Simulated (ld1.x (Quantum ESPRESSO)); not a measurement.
**Scattering properties, PAW potential for K (Z = 19)**

| Item | Value |
| --- | --- |
| Element | K |
| Generator | ld1.x (Quantum ESPRESSO) 7.5 |
| Type | PAW |
| Functional | PBE |
| Relativity | scalar-relativistic |
| Frozen core | [Ne] |
| Valence charge | 9 |
| Reference configuration | 3s2 3p6 4s0.75 4p0.25 |
| Partial waves | 3s (bound): rcut 1.70, rcutus 1.90 bohr; 4s (bound): rcut 1.70, rcutus 1.90 bohr; 3p (bound): rcut 2.00, rcutus 2.35 bohr; 4p (bound): rcut 2.00, rcutus 2.35 bohr; 3d channel at -0.1 Ry: rc 2.15 bohr |
| Local potential | the d channel |
| Core correction | Bessel-smoothed model core, default radius (core density twice the valence density) |
| Augmentation charge | BG, radius 1.40 bohr |

The phase is arctan(r·u′/u) with u = r·R(r), unwrapped; energies in Ry, scanned from -5 to 5 Ry. A pole is an energy at which the radial function vanishes at the test radius. The pseudo phase is shifted by a multiple of π to meet the all-electron one at the reference energy, and phase errors are pseudo minus all-electron; the curves can meet again beyond the range given. Levels narrower than the energy grid can be missing from the lists of poles.

| channel | radius (bohr) | reference energy (Ry) | poles, all-electron | poles, pseudo | unbroken range about the reference energy with phases within 0.05 rad | phase error 1 Ry above the reference energy (rad) |
| --- | --- | --- | --- | --- | --- | --- |
| s | 2.55 | -0.18 | -2.47, 4.22 | -2.47, 2.49 | below 0.9 | -0.041 |
| p | 2.55 | -0.07 | -1.13 | -1.13, 4.87 | below 1.5 | -0.005 |
| d | 2.55 | -0.10 | 0.92 | 0.96 | below 1.8 | +0.017 |

The ghost test of this file was not conclusive. Its overlap operator is not positive definite in a basis up to 400 Ry (lowest eigenvalue p -0.20), so the file is unfit for use: the generalised eigenproblem breaks down once the basis is large enough, and its test numbers describe a broken file.

Phases in the p channel:

| E (Ry) | all-electron | pseudo |
| --- | --- | --- |
| -5.00 | 1.381 | 1.379 |
| -4.48 | 1.368 | 1.365 |
| -3.96 | 1.350 | 1.348 |
| -3.44 | 1.327 | 1.324 |
| -2.92 | 1.290 | 1.288 |
| -2.40 | 1.220 | 1.218 |
| -1.88 | 0.970 | 0.967 |
| -1.36 | -1.316 | -1.316 |
| -0.84 | -1.691 | -1.691 |
| -0.32 | -1.804 | -1.804 |
| 0.20 | -1.906 | -1.906 |
| 0.72 | -2.061 | -2.063 |
| 1.24 | -2.396 | -2.414 |
| 1.76 | -3.261 | -3.336 |
| 2.28 | -4.081 | -4.135 |
| 2.80 | -4.390 | -4.422 |
| 3.32 | -4.528 | -4.551 |
| 3.84 | -4.606 | -4.625 |
| 4.36 | -4.659 | -4.675 |
| 4.88 | -4.699 | -4.713 |

Cost: the run behind this took 1.3 s of wall time on one thread (processor not recorded).
